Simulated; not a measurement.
CH3BFI can be A, `CB(F)I`, or B, `FCBI`.

Computed with an electronic-structure code on PBE0-D4/def2-TZVP structures; ΔE is electronic, products minus reactants. CCSD(T)/CBS is the MP2 limit (def2-TZVPP, def2-QZVPP) plus CCSD(T) − MP2 in def2-TZVPP, frozen cores. DFT in def2-TZVPP. B3LYP here is the variant with VWN-RPA as its local correlation; programs differ in this. def2 core potentials past Kr. For I outer-core shells are correlated without core-valence functions, which leaves a few kJ/mol of doubt a bond. Each species was taken in one conformer, which may not be the lowest.

(1) Which isomer does CCSD(T)/CBS put lower? Give the gap. (An estimate is asked.)

(2) Give E(B) − E(A) in kcal/mol with PBE-D4, PBE0-D4, B3LYP, CCSD/def2-TZVPP, r2SCAN-D4, LDA (SPW92), B3LYP-D4. (Estimate.)

(3) Does the order hold for the free energy at 298.15 K (harmonic terms from PBE0-D4)? (Best estimate.)

Largest T1 diagnostic: 0.012.

## Answers

(1) The program gave: A, by 58.8 kcal/mol.

(2) The calculation gave: PBE-D4 57.1, PBE0-D4 58.0, B3LYP 57.7, CCSD/def2-TZVPP 58.7, r2SCAN-D4 59.3, LDA (SPW92) 58.6, B3LYP-D4 57.7. None reverses the order clearly.

(3) The program gave: Yes: G(B) − G(A) = +58.9 kcal/mol, for one conformer each. Modes under 60 cm⁻¹, often nearly free rotors, make the harmonic entropy too high.

From PBE to PBE0 (25 % exact exchange), in def2-TZVPP and without D4, E(B) − E(A) moves by +1.0 kcal/mol. Leaving LDA and LC-ωPBE aside and taking each functional with its dispersion term where it has one, the values, not all of them listed here, spread over 3.4 kcal/mol, from revPBE-D4 to B97M-V. LDA lies +1.5 kcal/mol from PBE without D4.

Wall times of runs on species here (7 atoms): revPBE-D4/def2-TZVPP single point (2 runs), 1.6 to 1.8 s each on 2 threads; B3LYP-D4/def2-TZVPP single point (2 runs), 3.5 to 4.1 s each on 2 threads; CCSD(T)/def2-QZVPP single point, 12 s on one NVIDIA H100 GPU, with 2 threads; PBE0-D4/def2-TZVP vibrational analysis (2 runs), 85 s to 2.4 min each on 2 threads. The processor was Arm Neoverse V2 (where recorded). Some hosts and some GPUs were shared, and the program was a development build.
